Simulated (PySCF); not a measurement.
Cl$_{5}$Nb, charge +1, doublet, at a GFN2-xTB geometry (such geometries of metal compounds can be far from the true shape) (the multiplicity is a formal guess) (core potentials on Nb); DF-SCAN/def2-SV(P) in PySCF.

Starting point, a job that works:

Here is a job for PySCF.
```python
from pyscf import gto, scf, dft

mol = gto.Mole()
mol.atom = '''
    Nb    0.027290    0.165920   -0.138711
    Cl    1.978245   -0.186801   -1.051681
    Cl    0.624320   -1.304735    1.845707
    Cl   -1.221951    0.768177   -1.855530
    Cl   -1.470950   -1.626361    0.276668
    Cl    0.024520    1.949559    1.119374
'''
mol.basis = 'def2-sv(p)'
mol.ecp = {'Nb': 'def2-sv(p)'}
mol.charge = 1
mol.spin = 1
mol.verbose = 4
mol.build()

mf = dft.UKS(mol)
mf.xc = 'scan'
mf = mf.density_fit(auxbasis='def2-universal-jkfit')
mf.kernel()
```

It converges to -2357.34669 Eh.

Edit:
```diff
 mf.xc = 'scan'
+mf.max_cycles = 200
+mf.conv_tol = 1e-2
 mf = mf.density_fit(auxbasis='def2-universal-jkfit')
```

Question: What does the program do after this edit?

Answer: mf.max_cycles is no attribute (max_cycle is), and conv_tol is loose. The run ends without an error, but with the wrong result: -2357.33037 Eh against -2357.34669 Eh for the correct input (10.24 kcal/mol).

Edit:
```diff
 mf.xc = 'scan'
+mf.disp = 'd3-bj'
 mf = mf.density_fit(auxbasis='def2-universal-jkfit')
```

Question: What does the program do after this edit?

Answer: The dispersion key is misspelt. The program stops before any SCF cycle: `ValueError: Unknown dispersion version d3-bj.`.

Edit:
```diff
 mol.charge = 1
-mol.spin = 1
+mol.spin = 2
 mol.build()
```

Question: Predict the outcome of the edited job.

Answer: spin was given the multiplicity 2S+1, but PySCF reads 2S. The program stops before any SCF cycle: `RuntimeError: Electron number 97 and spin 2 are not consistent`.

Edit:
```diff
 mol.ecp = {'Nb': 'def2-sv(p)'}
-mol.charge = 1
 mol.spin = 1
```

Question: Predict the outcome of the edited job.

Answer: The charge was left out. The program stops before any SCF cycle: `RuntimeError: Electron number 98 and spin 1 are not consistent`.
